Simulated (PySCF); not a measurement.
C₅H₁₇NSi₃.
SMILES: `[SiH3]C([SiH3])[SiH2]N1CCCC1`

The closed-shell ground state was solved at several levels (PySCF, density fitting, gas phase, non-relativistic). Geometry: PBE0-D3(BJ)/def2-SVP, one conformer, isolated molecule.

```
         level  basis functions  total energy (Eh)  HOMO (eV)  LUMO (eV)  gap (eV)  dipole (D)
 PBE0/pcSseg-1              259         -1123.2708      -6.22       0.41      6.63        1.86
B3LYP/pcSseg-1              259         -1124.0219      -6.00       0.24      6.24        1.83
```

(1) What might PBE0/def2-SVPD (328 basis functions) give for the same quantities?

(2) Over all these levels, which gives the widest orbital gap and which the narrowest?

(3) How far do the dipole and the HOMO energy spread over the levels?

Results:

(1) Total energy -1122.9008 Eh, HOMO -6.21 eV, LUMO 0.20 eV, gap 6.41 eV, dipole 1.81 D.

(2) PBE0/pcSseg-1 (global hybrid, 25 % exact exchange) has the widest, 6.63 eV, and B3LYP/pcSseg-1 (global hybrid, 20 % exact exchange) the narrowest, 6.24 eV. The two share the basis. From the narrowest to the widest the HOMO moves by -0.22 eV and the LUMO by +0.17 eV.

(3) The dipole runs from 1.81 to 1.86 D (mean 1.84 D) and the HOMO from -6.22 to -6.00 eV.

Wall-clock times with 26 atoms in the input: B3LYP/pcSseg-1 NMR shielding, 70 s; PBE0/pcSseg-1 NMR shielding, 73 s; TDDFT PBE0/def2-SVPD, 4.2 min. They ran on one thread of Arm Neoverse V2. This isn't a like-for-like benchmark. The hosts were shared with other jobs.
